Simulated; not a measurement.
Molecule: fluoride with 2 HF, H2F3, net charge -1, singlet state. It need not be the lowest isomer of its formula. SMILES: F.F.[F-]
Coordinates optimised at B3LYP-D3(BJ)/def2-TZVP:
```xyz
5

F      0.0970    -0.2137    -0.6592
F      1.9022    -0.5128     0.8275
H      1.1183    -0.3785     0.1986
F     -2.0018     0.7322    -0.1507
H     -1.0951     0.3274    -0.3560
```
Charge -1, spin multiplicity 1.

Quantity: vertical triplet-singlet gap (E(triplet) - E(singlet); each state is the SCF solution reached for its spin), in kcal/mol. Cores are frozen in the correlated levels unless marked. UHF or UKS for open shells. Spin-orbit coupling is left out. Non-relativistic. Anions need diffuse functions: aug- sets have them; def2-D sets add few. CBS marks a two-point X^-3 extrapolation of the correlation energy; Hartree-Fock from the larger set.

```tsv
level	program	vertical triplet-singlet gap (kcal/mol)
HF/aug-cc-pVTZ	unnamed code	156.6
SVWN5/def2-TZVPD	unnamed code	193.4
PBE/def2-TZVPD	unnamed code	185.5
r2SCAN/def2-TZVPD	unnamed code	197.2
PBE0/def2-TZVPD	unnamed code	209.2
BHLYP/def2-TZVPD	unnamed code	212.0
CAM-B3LYP/def2-TZVPD	unnamed code	218.0
wB97M-V/def2-TZVPD	unnamed code	222.1
wB97X-V/def2-TZVPD	unnamed code	220.1
MP2/aug-cc-pVDZ	unnamed code	203.0
RI-MP2/aug-cc-pVTZ	unnamed code	202.4
RI-MP2/CBS(aug-cc-pVTZ,aug-cc-pVQZ)	unnamed code	204.4
SCS-MP2/aug-cc-pVDZ	unnamed code	200.0
CCSD/aug-cc-pVDZ	unnamed code	193.3
```
